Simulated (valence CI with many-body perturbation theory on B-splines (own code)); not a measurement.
# Hs XXVII: one-electron terms

Computed by valence CI with perturbative core correlation (CI+MBPT): four valence electrons over a frozen Dirac-Fock core [Xe] 4f14 5d10, radial functions for each j: 8 s, 8 p, 9 d, 9 f, 6 g, 3 h, 2 i, with the one-electron correlation potential Σ1, the two-electron term Σ2, the three-electron term Σ3, Breit, model QED; selected CI, second order for the rest, scaled by the run's own slope (own B-spline code, finite nucleus).

The last digits are not significant, and no measured levels were compared; by estimate large intervals hold to a few tenths of a per cent, small ones and those within an open d or f shell to about a per cent. Core correlation moves these levels by up to 13000 cm⁻¹, and in measured spectra 5 to 20 % of such shifts remained as error; rates that hang on mixing are uncertain with them. The start configuration was taken from a lighter ion of the sequence.

These are the spectroscopic orbitals of the CI (the correlating ones are not listed), shaped by the core and the other valence electrons. h is the expectation value of the core's Dirac-Fock operator, without the valence repulsion; Σ1 is computed up to l = 3 at one energy for each symmetry, that of its lowest orbital but kept below the first core excitation, so for empty shells it is not the orbital's own correlation shift; Breit and QED include the response of the core.

```tsv
Orbital	h (hartree)	Σ1 (cm⁻¹)	Breit (cm⁻¹)	QED (cm⁻¹)	⟨r⟩ (bohr)
6s1/2	-27.495	-26732	5568	4614	0.8629
7s1/2	-17.417	-8818	2790	2278	1.358
8s1/2	-12.082	-4199	1519	1259	1.971
6p1/2	-25.793	-27588	8589	804	0.8906
7p1/2	-16.525	-8976	4239	394	1.408
8p1/2	-11.559	-4368	2341	226	2.035
6p3/2	-23.269	-22970	3273	837	0.9942
7p3/2	-15.247	-8154	1721	439	1.530
8p3/2	-10.81	-4079	1214	258	2.179
6d3/2	-20.716	-17349	2478	-216	1.062
7d3/2	-13.853	-7048	1349	-113	1.632
8d3/2	-9.9649	-3767	821	-67.3	2.312
6d5/2	-20.286	-15762	1484	-54.9	1.087
7d5/2	-13.623	-6584	822	-26.8	1.662
8d5/2	-9.825	-3559	522	-15.5	2.346
5f5/2	-27.908	-24454	781	-730	0.6498
6f5/2	-17.184	-11464	513	-261	1.189
5f7/2	-27.654	-23203	-523	-531	0.6588
6f7/2	-17.066	-11318	-5.4	-183	1.198
5g7/2	-20.64		-1132	-302	0.7372
5g9/2	-20.614		-1568	-261	0.7401
```

Among the shells of the start configuration 5f2 6s2, Σ1 is largest in size for 6s1/2, where it is 0.44 % of h.

Lowest root of each symmetry, sizes in configuration state functions:

```tsv
J	Parity	Roots	Reference	Variational	Second order	Change by selected CI (cm⁻¹)	Change by second order (cm⁻¹)
0	even	3	29	11814	97924	-12425	-12
1	even	3	51	21504	318037	-7184	-18
2	even	6	91	30289	622476	-10255	-39
3	even	4	86	26739	655862	-9741	-97
4	even	7	96	31508	828436	-9233	-56
5	even	4	72	26664	673563	-8849	-97
6	even	5	60	30999	650339	-7584	-57
7	even	2	33	23800	289105	-6355	-17
8	even	2	22	21649	234405	-6468	-12
0	odd	2	11	10313	131063	-9557	-10
1	odd	5	33	28821	347742	-8920	-12
2	odd	8	49	30679	568008	-9583	-33
3	odd	6	54	30045	619203	-10161	-58
4	odd	7	50	30487	670003	-6838	-48
5	odd	7	39	30545	654630	-8162	-54
6	odd	6	24	29895	588815	-7044	-49
7	odd	4	13	29628	552097	-7557	-33
8	odd	3	6	27881	440562	-8237	-21
```

The calculation behind this took 6.8 min of wall time on one thread of Intel Xeon at 2.3 GHz. The host was shared with other jobs.
